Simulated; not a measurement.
# One reagent, a row of partners

Four-centre ligand exchange: ZnCl₂ meets different reagents, and the same bond of it breaks. Each row is one chosen step, not always the lowest open to these reactants.

Gas-phase electronic energies, without zero-point energy, by CCSD(T) at an estimated basis limit (MP2 extrapolated from triple and quadruple zeta, plus CCSD(T) − MP2 in triple zeta); the program, def2-TZVPP and QZVPP, frozen cores, on PBE0-D4/def2-TZVP structures. Extrapolation: Hartree–Fock as exp(−7.88 √X), correlation as X^−2.97. All energies, in kJ/mol, count from the separated reactants, without counterpoise correction; the start and end structures are the complexes reached by relaxing down from the saddle, and deeper ones may exist. Brackets give SMILES, or, where every atom is bracketed, only which atoms are joined. Steps whose reference was doubtful or whose search ended elsewhere are left out.

| reactants | products | broken | formed | start structure | saddle | end structure | saddle by PBE0-D4/TZ |
| --- | --- | --- | --- | --- | --- | --- | --- |
| ZnCl₂ + HBr | ZnBrCl + HCl, still joined by a dative Cl–Zn bond | Br–H, Cl–Zn | Br–Zn, Cl–H | -27.1 | ? | -42.0 | -10.5 |
| ZnCl₂ + H₂ | ZnHCl ([Cl][ZnH]) + HCl | Cl–Zn, H–H | Cl–H, H–Zn | -4.8 | 153.6 | 93.7 | 130.0 |
| ZnCl₂ + CH₄ | CH₃ClZn ([CH3][Zn][Cl]) + HCl | Cl–Zn, C–H | Cl–H, C–Zn | -8.5 | 195.6 | 128.2 | 175.4 |

Task: What is the height of the saddle for ZnCl₂ + HBr? (Judge from chemistry; the value comes from the calculation.)

Result: Computed: 2.6 kJ/mol relative to the separated reactants, the lowest of the series; above its start structure the barrier is 2.6 − (-27.1) ≈ 29.8 kJ/mol.

Task: How do the PBE0-D4 saddles lie against the coupled-cluster estimate?

Result: All lower, by 13.1 to 23.7 kJ/mol.

The T1 diagnostic stays at or below 0.014. The filled d shells of Br are correlated in sets not built for that, so values that involve them are less sure.

For scale, one of the runs: CCSD(T)/def2-TZVPP, 235 basis functions, launched by `dft run in.yaml --threads 8 --pin off --events-out ev --progress --plain --max-ram 19148MiB`. The run took 82 s on 8 CPU threads of an Intel Xeon (shared host), with 4 GiB of host memory at its peak.
